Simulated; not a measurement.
Tc III, configuration [Kr] 4d5. Calculated with a radial shooting solver on a logarithmic mesh with Libxc functionals: Dirac Kohn-Sham, PBE, spin-unpolarised, spherical densities, point nucleus; open shells fill j = l - 1/2 first.

Unscreened Slater integrals over Kohn-Sham orbitals (eV). Large and small components are both included.

\begin{tabular}{lr}
integral & value \\ \hline
F0(4d5/2,4d5/2) & 15.188 \\
F2(4d5/2,4d5/2) & 7.5544 \\
F4(4d5/2,4d5/2) & 4.9134 \\
F0(4d5/2,4d3/2) & 15.261 \\
F2(4d5/2,4d3/2) & 7.5907 \\
G2(4d5/2,4d3/2) & 7.5881 \\
G4(4d5/2,4d3/2) & 4.9360 \\
F0(4d5/2,4p3/2) & 17.356 \\
F2(4d5/2,4p3/2) & 8.4052 \\
G1(4d5/2,4p3/2) & 10.442 \\
G3(4d5/2,4p3/2) & 6.3519 \\
F0(4d5/2,4p1/2) & 17.504 \\
G3(4d5/2,4p1/2) & 6.2732 \\
F0(4d3/2,4d3/2) & 15.335 \\
F2(4d3/2,4d3/2) & 7.6284 \\
F0(4d3/2,4p3/2) & 17.465 \\
F2(4d3/2,4p3/2) & 8.4890 \\
G1(4d3/2,4p3/2) & 10.577 \\
G3(4d3/2,4p3/2) & 6.4355 \\
F0(4d3/2,4p1/2) & 17.617 \\
G1(4d3/2,4p1/2) & 10.465 \\
F0(4p3/2,4p3/2) & 20.744 \\
F2(4p3/2,4p3/2) & 10.895 \\
F0(4p3/2,4p1/2) & 21.004 \\
G2(4p3/2,4p1/2) & 11.009 \\
F0(4p1/2,4p1/2) & 21.278 \\
\end{tabular}

The run behind this took 0.16 s of wall time on one thread (processor not recorded).
